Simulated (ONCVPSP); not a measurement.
**Configuration tests for uranium (ONCV)**

| Item | Value |
| --- | --- |
| Element | uranium (U) |
| Generator | ONCVPSP 4.0.1 |
| Type | optimised norm-conserving Vanderbilt (ONCV) |
| Functional | PBE |
| Relativity | scalar-relativistic |
| Frozen core | [Xe] 4f14 5d10 |
| Valence charge | 14 |
| Reference configuration | 5f3 6s2 6p6 6d1 7s2 |
| Partial waves | 6s+7s: rc 2.50 bohr, ncon 4, nbas 8, qcut 3.6 1/bohr, 2 projectors; 6p: rc 2.85 bohr, ncon 4, nbas 8, qcut 5.1 1/bohr, 2 projectors, debl 3.2 Ha; 6d: rc 3.45 bohr, ncon 4, nbas 8, qcut 5.5 1/bohr, 2 projectors, debl 1.5 Ha; 5f: rc 1.75 bohr, ncon 3, nbas 8, qcut 11.6 1/bohr, 2 projectors, debl 0.9 Ha |
| Local potential | polynomial inside 1.30 bohr (lpopt 1, dvloc0 0 Ha) |
| Core correction | Teter function, fcfact 6, rcfact 1.6 |

Energies are relative to the spin-unpolarised reference configuration 5f3 6s2 6p6 6d1 7s2; without spin polarisation the order of configurations can differ from experiment. Not all tests gave a result: 1 of 4 tests not solved or not reliable.

```
  valence configuration  charge  ΔE all-electron (eV)  error AE − PS (meV)
    5f3 6s2 6p6 6d1 7s1      +1                 6.706                 -7.2
    5f3 6s2 6p6 6d1 7s0      +2                18.754                  -34
5f3 6s2 6p6 6d1.5 7s1.5       0                 0.971                 -4.8
```

Note: ghosts flagged at negative energy: s at -24.1 eV; GHOST(+) flagged for p at 84.5 eV, d at 103.2 eV. A true bound ghost makes a file unfit for plane-wave use.

Run time: the ONCVPSP run behind this took 6.6 s on one thread (processor not recorded).
